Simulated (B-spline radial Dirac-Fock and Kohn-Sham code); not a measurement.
**How the binding energies of V³⁺ add up**

System: V³⁺, configuration [Ar] 3d2, inside a Watson sphere of charge -3 and radius 2 Å (a model of the Madelung potential; inside it an electron's potential energy is raised by 21.6 eV); nuclear rms radius 3.6002 fm (A = 51).

Method: Dirac-Fock energy differences between relaxed states, corrected for Breit and QED terms. Computed with an atomic code on a B-spline grid. The model has no electron correlation. Energies are counted from the vacuum level.

All terms are in eV, carry their sign (relaxation lowers the binding energy) and add up to the binding energy; ⟨r⟩ is the mean radius of the orbital in the initial state.

```tsv
subshell	−ε (Koopmans)	relaxation	Breit	self-energy	vacuum polarisation	binding energy	⟨r⟩ (bohr)
K (1s)	5536.2	-34.62	-5.23	-2.56	0.20	5494.0	0.066
L1 (2s)	671.6	-12.29	-0.31	-0.24	0.02	658.8	0.306
L2 (2p1/2)	564.9	-13.70	-0.54	0.04	0.00	550.7	0.271
L3 (2p3/2)	557.7	-13.55	-0.33	0.02	0.00	543.8	0.274
M1 (3s)	100.1	-2.13	-0.03	-0.03	0.00	97.91	0.937
M2 (3p1/2)	67.63	-1.98	-0.05	0.00	0.00	65.60	0.992
M3 (3p3/2)	66.71	-1.94	-0.03	0.00	0.00	64.74	0.999
M4,5 (3d)	24.24	-1.31	0.01	0.00	0.00	22.93	1.170
```

For the deepest level, K (1s), the Breit terms make up -0.095 % of the binding energy, QED -0.043 % and orbital relaxation -0.630 %.

Spin-orbit splittings: 2p 6.90 eV, 3p 0.86 eV.
